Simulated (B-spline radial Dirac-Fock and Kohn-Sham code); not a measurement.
**X-ray scattering factor of Ra⁷³⁺**

System: radium as Ra⁷³⁺, 1s2 2s2 2p6 3s2 3p3.

Input file task.json (cfg lists n, l and occupation; rrms is the nuclear radius in fm):

```json
{"items": [{
  "Z": 88,
  "q": 73,
  "cfg": [[1, 0, 2], [2, 0, 2], [2, 1, 6], [3, 0, 2], [3, 1, 3]],
  "A": 226,
  "rrms": 5.7211,
  "do": ["scatter"],
  "s": [0.0, 0.05, 0.1, 0.15, 0.2, 0.25, 0.3, 0.35, 0.4, 0.45, 0.5, 0.6, 0.7, 0.8, 0.9, 1.0, 1.1, 1.2, 1.4, 1.6, 1.8, 2.0, 2.5, 3.0, 3.5, 4.0, 5.0, 6.0],
  "pz": [0, 0.1, 0.2, 0.3, 0.4, 0.5, 0.6, 0.8, 1.0, 1.2, 1.4, 1.6, 1.8, 2.0, 2.5, 3.0, 4.0, 5.0, 7.0, 10.0, 15.0, 20.0, 30.0, 40.0, 60.0, 100.0],
  "hv_scatter": [1000, 2000, 5000, 8047.8, 10000, 17479.3, 50000, 200000]
}]}
```

Run with: `python xray_run.py task.json out`

These are calculated numbers from a radial atomic solver; the model is Dirac-Fock densities. f₀ is the Fourier transform of the spherical electron density, S the Waller-Hartree incoherent function, and s = sin θ/λ.

| s (Å⁻¹) | f₀ | S |
| --- | --- | --- |
| 0 | 15.000 | 0.000 |
| 0.05 | 14.997 | 0.004 |
| 0.1 | 14.989 | 0.014 |
| 0.15 | 14.974 | 0.032 |
| 0.2 | 14.954 | 0.057 |
| 0.25 | 14.929 | 0.090 |
| 0.3 | 14.897 | 0.129 |
| 0.35 | 14.861 | 0.174 |
| 0.4 | 14.819 | 0.227 |
| 0.45 | 14.771 | 0.286 |
| 0.5 | 14.718 | 0.351 |
| 0.6 | 14.597 | 0.499 |
| 0.7 | 14.457 | 0.669 |
| 0.8 | 14.298 | 0.860 |
| 0.9 | 14.121 | 1.069 |
| 1 | 13.929 | 1.293 |
| 1.1 | 13.722 | 1.530 |
| 1.2 | 13.503 | 1.778 |
| 1.4 | 13.030 | 2.297 |
| 1.6 | 12.525 | 2.831 |
| 1.8 | 11.998 | 3.364 |
| 2 | 11.463 | 3.885 |
| 2.5 | 10.152 | 5.080 |
| 3 | 8.969 | 6.085 |
| 3.5 | 7.973 | 6.918 |
| 4 | 7.165 | 7.621 |
| 5 | 5.978 | 8.789 |
| 6 | 5.099 | 9.770 |

f₀ starts at the number of electrons, 15, and has fallen to half at s ≈ 3.79 Å⁻¹. The sum of ⟨r²⟩ over the electrons is 0.1556 bohr².
